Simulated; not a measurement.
Results of a calculation; reference values are marked as such.
The rutherfordium ion Rf+, 103 electrons, occupied as [Rn] 5f14 6d1.5 7s1.5 (fractional occupations, a model configuration).

Level of theory: Dirac Kohn-Sham, PBE, spin-unpolarised, spherical densities, finite nucleus; open shells fill j = l - 1/2 first; Fermi nuclear charge, rms radius 5.95 fm (estimated from 0.836 A^(1/3) + 0.57 fm) (a radial shooting solver on a logarithmic mesh with Libxc functionals).

Energy parts (eV):
part                       energy
total                 -1053427.66
kinetic                1397428.84
electron-nucleus      -2818718.14
Hartree                 384338.61
exchange-correlation    -16476.97

Orbitals (lengths in bohr, moments of r in powers of bohr; <r^-3> diverges for s and p1/2; r(max) is where P^2 peaks):
orbital  occ.  eigenvalue (eV)  <r^-3>      <r^2>       <r^4>    r(max)
1s1/2       2        -157128.2       -  0.0001814   9.894e-08  0.006357
2s1/2       2        -30832.04       -   0.002613  0.00001250   0.03978
2p1/2       2        -29922.70       -   0.001736   6.793e-06   0.02712
2p3/2       4        -22731.10   55710   0.002888  0.00001646   0.03777
3s1/2       2        -8081.166       -    0.01705   0.0004451    0.1133
3p1/2       2        -7649.615       -    0.01506   0.0003663    0.1039
3p3/2       4        -5940.581   14610    0.02105   0.0006947    0.1247
3d3/2       4        -5263.588    2631    0.01555   0.0004255   0.09487
3d5/2       6        -4946.114    1864    0.01710   0.0005051    0.1002
4s1/2       2        -2206.661       -    0.07726    0.008539    0.2510
4p1/2       2        -2001.823       -    0.07571    0.008391    0.2457
4p3/2       4        -1529.805    4122     0.1007     0.01468    0.2845
4d3/2       4        -1208.237   715.5    0.09710     0.01438    0.2708
4d5/2       6        -1126.561   490.6     0.1045     0.01659    0.2813
4f5/2       6        -702.9591   129.6    0.09257     0.01469    0.2329
4f7/2       8        -679.7522   119.1    0.09593     0.01571    0.2374
5s1/2       2        -527.5349       -     0.3097      0.1337    0.5066
5p1/2       2        -440.4476       -     0.3268      0.1513    0.5146
5p3/2       4        -314.0138    1096     0.4349      0.2687    0.5905
5d3/2       4        -186.8434   165.7     0.5145      0.3952    0.6197
5d5/2       6        -168.3765   111.0     0.5576      0.4656    0.6428
5f5/2       6         -26.1005   17.51      1.039       2.166    0.7352
5f7/2       8         -23.1178   15.55      1.113       2.544    0.7510
6s1/2       2         -83.8441       -      1.465       3.087     1.049
6p1/2       2         -56.7340       -      1.788       4.768     1.126
6p3/2       4         -36.3181   161.3      2.663       10.81     1.344
6d3/2     1.5          -9.4353   10.08      6.812       85.84     1.832
6d5/2       0          -8.3809   6.066      7.933       116.6     1.966
7s1/2     1.5         -12.0305       -      10.60       169.1     2.677
7p1/2       0          -7.4632       -      16.32       410.8     3.250
7p3/2       0          -5.7603   14.22      23.42       829.2     3.955

The highest occupied level is 6d3/2 at -9.435 eV. The density falls to 0.001 e/bohr^3 at r = 4.51 bohr. Summed over all electrons, <r^2> = 70.22 bohr^2, which gives a Langevin (diamagnetic) susceptibility term of -55.6 x 10^-6 cm^3/mol.

Time and hardware: the run behind this took 0.25 s of wall time on one thread (processor not recorded).
